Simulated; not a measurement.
Consider the ligand exchange at the Si–C bond: `B[SiH2][CH]1[NH][AlH]1` + `N[SiH3]` → `B[SiH2]N[SiH3]` + `[CH2]1[NH][AlH]1`.

Computed with an electronic-structure code on PBE0-D4/def2-TZVP structures; ΔE is electronic, products minus reactants. CCSD(T)/CBS is the MP2 limit (def2-TZVPP, def2-QZVPP) plus CCSD(T) − MP2 in def2-TZVPP, frozen cores. This one scheme is used for every species. Functionals use def2-TZVPP. One conformer a species, not always the lowest.

| level | ΔE (kJ/mol) |
| --- | --- |
| PBE-D4 | -38.9 |
| PBE0-D4 | -44.5 |
| ωB97M-V | -51.1 |
| SCS-MP2/def2-QZVPP | -53.2 |

(1) What does CCSD(T)/CBS give? (An estimate is asked.)

Largest T1 diagnostic among the species: 0.015.

## Answers

(1) The program gave: -49.7 kJ/mol. The listed levels differ from it by 10.8, 5.2, -1.4, -3.5 kJ/mol.

In def2-TZVPP, CCSD(T) changes the Hartree–Fock value by +14.8 kJ/mol (the triples alone add +3.3 kJ/mol) and MP2 changes it by +15.8 kJ/mol. From PBE to PBE0 (25 % exact exchange), in def2-TZVPP and without D4, ΔE moves by −5.6 kJ/mol.

CCSD(T)/CBS has its own doubt, a few kJ/mol and more with outer-core shells, so smaller differences from it don't rank the levels.

Wall-clock times of runs on species here (7 to 12 atoms): PBE-D4/def2-TZVPP single point (4 runs), 0.65 to 3.4 s each; CCSD(T)/def2-TZVPP single point (4 runs), 3.6 s to 3.3 min each. They ran on 2 to 4 threads of Arm Neoverse V1 or Arm Neoverse V2. The hosts were shared with other jobs. The program was a development build.
